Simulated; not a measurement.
One change: `[CH3][AlH][SiH2]S` becomes `[CH3][GaH][SiH2]S`.

PBE0-D4/def2-TZVP geometries, multiplicity 1. Each molecule was computed in one conformer, which needn't be the lowest.

Scalar relativity is left out up to krypton.

| property | `[CH3][AlH][SiH2]S` |
| --- | --- |
| HOMO energy (PBE0/def2-TZVPP) / eV | -7.24 |
| HOMO energy (ωB97M-V/def2-TZVPP) / eV | -9.43 |
| HOMO energy (B3LYP/def2-TZVPP) / eV | -6.99 |
| HOMO energy (PBE/def2-TZVPP) / eV | -6.02 |
| LUMO energy (PBE/def2-TZVPP) / eV | -2.57 |
| LUMO energy (B3LYP/def2-TZVPP) / eV | -2.00 |

Give the same properties after the change, and the shifts. (An estimate is asked.)

Computed: 
```json
{"property": "HOMO energy (PBE0/def2-TZVPP) / eV", "`[CH3][GaH][SiH2]S`": "-6.73", "shift": "0.51"}
{"property": "HOMO energy (ωB97M-V/def2-TZVPP) / eV", "`[CH3][GaH][SiH2]S`": "-8.72", "shift": "0.71"}
{"property": "HOMO energy (B3LYP/def2-TZVPP) / eV", "`[CH3][GaH][SiH2]S`": "-6.54", "shift": "0.45"}
{"property": "HOMO energy (PBE/def2-TZVPP) / eV", "`[CH3][GaH][SiH2]S`": "-5.72", "shift": "0.30"}
{"property": "LUMO energy (PBE/def2-TZVPP) / eV", "`[CH3][GaH][SiH2]S`": "-1.68", "shift": "0.89"}
{"property": "LUMO energy (B3LYP/def2-TZVPP) / eV", "`[CH3][GaH][SiH2]S`": "-1.11", "shift": "0.89"}
```

With PBE0 the HOMO rises by 0.51 eV and the LUMO rises by 0.91 eV, so the gap widens by about 0.40 eV. PBE moves the HOMO by 0.30 eV and ωB97M-V by 0.71 eV.

B3LYP here is the variant with VWN-RPA as its local correlation; programs differ in this.

Positive LUMOs are unbound, so they and the gaps depend on the basis.

Wall times of runs on species here (11 atoms): PBE0-D4/def2-TZVPP single point (2 runs), 3.2 to 3.3 s each; wB97M-V/def2-TZVPP single point (2 runs), 12 s each; PBE0-D4/def2-TZVP relaxation (2 runs), 48 to 85 s each. They ran on 4 threads of Arm Neoverse V1 or Arm Neoverse V2. The hosts were shared, so the times are rough. The program was a development build.
